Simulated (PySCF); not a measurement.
**Si2GeH7NO**

The system: Si2GeH7NO, a silylene (divalent Si1, bonded to 1 N + 1 O); neutral, singlet. The structure, one conformer, was relaxed in the gas phase by PBE0-D3(BJ)/def2-SVP. No frequency run checks that it is a minimum.

SMILES: [SiH3]N[Si][O][GeH3]

```xyz
12

Si    1.263    0.518   -1.146
N     0.675    1.847   -0.205
Si   -0.531    1.723    1.076
O     0.316   -0.649   -0.392
Ge    0.030   -2.400   -0.582
H     1.054    2.770   -0.397
H    -0.081    0.848    2.198
H    -1.844    1.226    0.570
H    -0.725    3.108    1.608
H     1.147   -3.155    0.158
H    -1.342   -2.669    0.051
H     0.034   -2.743   -2.083
```
Atom numbers follow the order of the file, from 1.

Shieldings: GIAO PBE0/pcSseg-1. Shifts are against computed references at the same level: H TMS (σ 31.27 ppm), Si TMS (σ 352.0 ppm). Core levels by delta-SCF with SCAN, pcX-2 on the ionised atom and pcseg-1 elsewhere, spin-free X2C (2p3/2 is the spin-free 2p value less a third of a first-order spin-orbit splitting); from the vacuum level, for chosen atoms.

Problem. Give the NMR and core-level values of the distinct atoms.

Solution. 
| atoms | bonded to | σ (ppm) | δ (ppm) | core level (eV) |
| --- | --- | --- | --- | --- |
| Si1 | 1 N + 1 O | 197.4 | 154.6 | 2p3/2 106.96 |
| N2 | 2 Si + 1 H | 139.2 | - | 1s 404.01 |
| Si3 | 1 N + 3 H | 418.5 | -66.6 | 2p3/2 106.83 |
| O4 | 1 Ge + 1 Si | 168.0 | - | 1s 537.15 |
| Ge5 | 1 O + 3 H | 1421.4 | - | - |
| H6 | 1 N | 27.56 | 3.70 | - |
| H7 H8 H9 | 1 Si | 26.64 | 4.63 | - |
| H10 H11 H12 | 1 Ge | 25.96 | 5.31 | - |

Values are those of this one static structure, with the three H of a rotating XH3 group averaged; atoms that internal rotation interchanges would show their mean in an NMR spectrum.

Problem. By CAM-B3LYP/def2-SVPD (TDDFT singlets, Tamm-Dancoff triplets, ionisation by delta-SCF), where does absorption start, and what does vertical ionisation take?

Solution. The lowest singlet lies at 4.72 eV (f 0.077), the strongest of the first 6 at 6.50 eV (f 0.244), the lowest triplet at 2.96 eV; vertical ionisation takes 8.78 eV.

Shieldings and excitations lack spin-orbit coupling, which matters at and next to atoms heavier than Zn.

Run times: 3 timed runs behind this (inputs of 12 atoms) took 18 to 80 s of wall time each, on one thread of Arm Neoverse V2. Of these: PBE0/pcSseg-1 NMR shielding, 18 s; TDDFT CAM-B3LYP/def2-SVPD, 80 s. This isn't a like-for-like benchmark. The hosts were shared with other jobs.
